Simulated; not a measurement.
A set of 12 reactions (ligand exchange), with CCSD(T)/CBS values in kJ/mol:

```tsv
reaction	ΔE
`C[O][Sn]([F])([F])[F]` + HBr → `[F][Sn]([F])([F])[Br]` + CH₃OH	-75.0
`CNBN` + HBr → `CNBBr` + NH₃	-3.5
`NBPS` + HBr → `NBBr` + `PS`	-78.6
`CB[SiH](O)I` + NH₃ → `CBN` + `O[SiH2]I`	-147.1
`[CH3][Al]([NH2])[NH2]` + HCl → `[NH2][Al]([NH2])[Cl]` + CH₄	-173.2
`[SiH3][SiH2][GaH2]` + `[CH3][AlH][OH]` → `[CH3][AlH][O][SiH2][SiH3]` + `[GaH3]`	-71.0
`CBNC=[Se]` + `CNC` → `CBN(C)C` + `NC=[Se]`	-30.9
`C[CH](C)[InH2]` + CH₃NH₂ → `C[NH][InH2]` + `CCC`	-61.8
`[SiH3][SiH2]Cl` + NH₃ → `N[SiH2][SiH3]` + HCl	54.7
`[CH3][AlH][S][SiH3]` + `CC(=O)O` → `CC(=O)O[SiH3]` + `[CH3][AlH][SH]`	-19.1
`SB[O][AlH][Cl]` + `CCO` → `CCOBS` + `[OH][AlH][Cl]`	-6.5
`OC([SiH3])S` + `[OH][GeH2][OH]` → `[OH][GeH2][O][SiH3]` + `OCS`	-122.5
```

Calculated with an electronic-structure code (gas phase, PBE0-D4/def2-TZVP geometries, no zero-point term in ΔE). CCSD(T)/CBS adds triple-zeta CCSD(T) − MP2 to the extrapolated MP2 energy (def2 sets, frozen cores). This one scheme is used for every species. Functionals use def2-TZVPP. B3LYP here is the variant with VWN-RPA as its local correlation; programs differ in this. def2 core potentials past Kr. For Br, Ga, Ge, I, In, Se, Sn outer-core shells are correlated without core-valence functions, which leaves a few kJ/mol of doubt a bond. Scalar relativity is left out up to krypton. One conformer a species, not always the lowest.

(1) Give the mean, mean absolute and largest difference (level minus CCSD(T)/CBS, kJ/mol) for: r2SCAN-D4, PBE0-D4, B3LYP-D4, ωB97X-V, ωB97M-V, B2PLYP, PBE, PBE0, HF/def2-TZVPP, CCSD/def2-TZVPP, MP2/def2-QZVPP, SCS-MP2/def2-QZVPP, MP2/CBS(def2), CCSD/CBS(def2). (Estimate.)

The largest T1 diagnostic in the set is 0.017, for `CBNC=[Se]` (customary mark 0.02).

CCSD(T)/CBS is a level of theory with its own doubt, and the functionals carry their triple-zeta basis error, so these figures describe this set and don't rank the functionals.

Answers

(1) The program gave:
```csv
level,mean,mean absolute,largest
r2SCAN-D4,0.2,2.7,-4.7
PBE0-D4,3.3,5.3,11.5
B3LYP-D4,-0.5,2.6,8.8
ωB97X-V,-0.8,2.0,6.4
ωB97M-V,-1.0,2.8,7.0
B2PLYP,-2.6,3.8,-10.0
PBE,5.0,7.0,22.8
PBE0,2.4,4.5,14.3
HF/def2-TZVPP,-9.9,14.8,-31.2
CCSD/def2-TZVPP,-1.5,3.3,-6.6
MP2/def2-QZVPP,-1.9,2.5,-5.3
SCS-MP2/def2-QZVPP,-3.2,3.7,-11.7
MP2/CBS(def2),-1.6,2.9,-5.0
CCSD/CBS(def2),-1.3,2.1,-4.6
```

Wall-clock times of runs on species here (2 to 15 atoms): PBE0-D4/def2-TZVPP single point (43 runs), 0.2 to 14 s each on 2 to 4 threads; B97M-V/def2-TZVPP single point (38 runs), 0.7 to 24 s each on 2 to 4 threads; CCSD(T)/def2-QZVPP single point (11 runs), 0.95 s to 3.2 min each on 2 threads, plus one NVIDIA H100 GPU for 3 of the runs; PBE0-D4/def2-TZVP vibrational analysis (37 runs), 1.5 s to 10 min each on 2 to 4 threads, plus one NVIDIA H100 GPU for one of the runs. They ran on various AMD EPYC, Arm Neoverse and Intel Xeon processors (where recorded). Some hosts and some GPUs were shared, and the program was a development build.
